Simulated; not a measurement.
```yaml
crystal:
  periodic: [false, false, false]
  atoms:
    - {symbol: Si, position_ang: [-0.295565, 1.821246, 0.311287]}
    - {symbol: C, position_ang: [0.255681, 0.306198, 1.050293]}
    - {symbol: C, position_ang: [-0.197958, -1.043909, 0.465077]}
    - {symbol: Si, position_ang: [0.307840, -1.328335, -1.304025]}
    - {symbol: H, position_ang: [0.122973, 2.125260, -1.068384]}
    - {symbol: H, position_ang: [0.056263, 3.029291, 1.106536]}
    - {symbol: H, position_ang: [-1.806633, 1.856362, 0.230001]}
    - {symbol: H, position_ang: [1.430237, 0.398392, 1.011071]}
    - {symbol: H, position_ang: [0.040220, 0.256392, 2.175101]}
    - {symbol: H, position_ang: [-1.296917, -1.064063, 0.530898]}
    - {symbol: H, position_ang: [0.137383, -1.870255, 1.045713]}
    - {symbol: H, position_ang: [-0.106873, -2.812498, -1.705626]}
    - {symbol: H, position_ang: [1.729083, -1.238149, -1.396520]}
    - {symbol: H, position_ang: [-0.348848, -0.461858, -2.267838]}
basis:
  gaussian: {orbitals: pcseg-2}
hamiltonian: {xc: {name: B2PLYP}}
accuracy: high
smearing: {width: 0.1}
output: {forces: true}
```

```sh
$ dft run in.yaml --threads 2 --pin off --events-out ev --progress --plain --max-ram 32768MiB --backend cpu
```

Shortened log:

```
Error: YAML parse error: error: line 22 column 1: unknown field `smearing`, expected one of crystal, accuracy, basis, kpoints, hamiltonian, magnetization, projection, total_charge, correlation, batch, efield, external_charges, scf, relax, neb, saddle, md, ramp, phonons, dielectric, real_time, elastic, magnetic_configurations, gw, evaluate, workflow, output, checkpoint, execution
20 | hamiltonian: {xc: {name: B2PLYP}}
21 | accuracy: high
22 | smearing: {width: 0.1}
23 | output: {forces: true}
```

**Question.** Something in this input is off. What?

**Answer.** The input holds a key that doesn't belong there. The input was rejected before any iteration.
